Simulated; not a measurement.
Born–Oppenheimer molecular dynamics of BBrH₄O (7 atoms, charge 0, multiplicity 1). It starts at the highest image of a converged band, a first-order saddle point between two minima.

The calculation used an electronic-structure code, RKS PBE0/def2-SVP.

- ensemble: NVE (velocity Verlet)
- time step: 0.5 fs
- steps asked: 200
- starting velocities drawn for: 300 K
- seed: 11062

Frames 5 fs apart, positions in Å.

Velocities at 35 fs (Å/ps):

```
B -1.46 -13.19 -0.26
O -2.17 -8.16 1.80
H 13.46 -12.09 -9.19
H -5.85 0.05 2.63
H -0.07 -6.33 -6.13
Br 0.31 2.85 -0.09
H 18.25 63.36 -5.76
```

```xyz
7
Properties=species:S:1:pos:R:3 time_fs=35 energy_less_start_eV=-0.257 T=698
B 0.006 -0.015 0.280
O -0.151 -0.235 1.624
H -1.080 -0.363 1.763
H 1.179 -0.089 -0.062
H -0.958 0.056 -0.462
Br 0.163 2.454 0.500
H 0.524 2.439 1.880
7
Properties=species:S:1:pos:R:3 time_fs=40 energy_less_start_eV=-0.297 T=761
B 0.006 -0.082 0.284
O -0.160 -0.280 1.629
H -1.125 -0.431 1.794
H 1.133 -0.102 -0.094
H -0.935 -0.003 -0.487
Br 0.165 2.470 0.500
H 0.616 2.739 1.839
7
Properties=species:S:1:pos:R:3 time_fs=45 energy_less_start_eV=-0.343 T=833
B 0.010 -0.149 0.298
O -0.182 -0.337 1.629
H -1.075 -0.457 1.881
H 1.139 -0.152 -0.180
H -0.907 -0.101 -0.493
Br 0.167 2.490 0.499
H 0.690 2.988 1.733
7
Properties=species:S:1:pos:R:3 time_fs=50 energy_less_start_eV=-0.365 T=865
B 0.018 -0.220 0.311
O -0.195 -0.402 1.626
H -1.112 -0.465 1.968
H 1.120 -0.234 -0.176
H -0.921 -0.197 -0.478
Br 0.168 2.512 0.498
H 0.758 3.193 1.601
7
Properties=species:S:1:pos:R:3 time_fs=55 energy_less_start_eV=-0.453 T=1000
B 0.011 -0.300 0.316
O -0.203 -0.474 1.631
H -1.107 -0.444 1.945
H 1.146 -0.330 -0.083
H -0.939 -0.255 -0.434
Br 0.170 2.537 0.497
H 0.830 3.363 1.469
7
Properties=species:S:1:pos:R:3 time_fs=60 energy_less_start_eV=-0.484 T=1049
B -0.003 -0.389 0.323
O -0.205 -0.548 1.643
H -1.129 -0.432 1.870
H 1.184 -0.434 0.017
H -0.955 -0.263 -0.427
Br 0.171 2.563 0.495
H 0.885 3.483 1.305
7
Properties=species:S:1:pos:R:3 time_fs=65 energy_less_start_eV=-0.476 T=1038
B -0.005 -0.482 0.334
O -0.211 -0.624 1.656
H -1.167 -0.443 1.821
H 1.143 -0.555 0.047
H -0.925 -0.249 -0.440
Br 0.173 2.591 0.494
H 0.952 3.598 1.152
7
Properties=species:S:1:pos:R:3 time_fs=70 energy_less_start_eV=-0.528 T=1119
B -0.001 -0.572 0.349
O -0.231 -0.698 1.669
H -1.131 -0.507 1.854
H 1.155 -0.718 -0.035
H -0.861 -0.251 -0.434
Br 0.174 2.620 0.492
H 1.000 3.673 0.985
7
Properties=species:S:1:pos:R:3 time_fs=75 energy_less_start_eV=-0.531 T=1123
B 0.019 -0.656 0.363
O -0.251 -0.775 1.677
H -1.177 -0.568 1.956
H 1.109 -0.916 -0.094
H -0.842 -0.268 -0.422
Br 0.175 2.650 0.490
H 1.041 3.729 0.814
7
Properties=species:S:1:pos:R:3 time_fs=80 energy_less_start_eV=-0.529 T=1118
B 0.029 -0.734 0.371
O -0.269 -0.855 1.686
H -1.134 -0.626 1.990
H 1.075 -1.140 -0.065
H -0.822 -0.302 -0.375
Br 0.177 2.680 0.487
H 1.085 3.780 0.648
7
Properties=species:S:1:pos:R:3 time_fs=85 energy_less_start_eV=-0.555 T=1159
B 0.021 -0.814 0.385
O -0.274 -0.940 1.692
H -1.149 -0.629 1.965
H 1.073 -1.344 0.028
H -0.798 -0.312 -0.356
Br 0.179 2.710 0.485
H 1.097 3.788 0.479
7
Properties=species:S:1:pos:R:3 time_fs=90 energy_less_start_eV=-0.534 T=1127
B 0.010 -0.903 0.402
O -0.278 -1.027 1.702
H -1.135 -0.599 1.900
H 1.020 -1.464 0.124
H -0.737 -0.309 -0.369
Br 0.180 2.740 0.483
H 1.122 3.807 0.315
```

Of the whole run (100 fs, mean temperature of the second half 1083 K): The conserved energy stayed within 0.13 meV per atom of its start (net change 0.099 meV per atom), so the integration is sound. The kinetic energy rose, since the run started high on the potential surface and went downhill. It ends in pieces (BH3O + BrH), so much of that is their flight and rotation, not heat. A run of 0.1 ps of so small a system gives no equilibrium averages. The orbitals stay closed-shell, which can raise the energy where a bond breaks towards radicals; this wasn't checked here.

Time of the run: 4.2 min on 1 thread of AMD EPYC 9R45 96-Core Processor (Zen 5), on a shared host, peak memory 0.2 GiB.
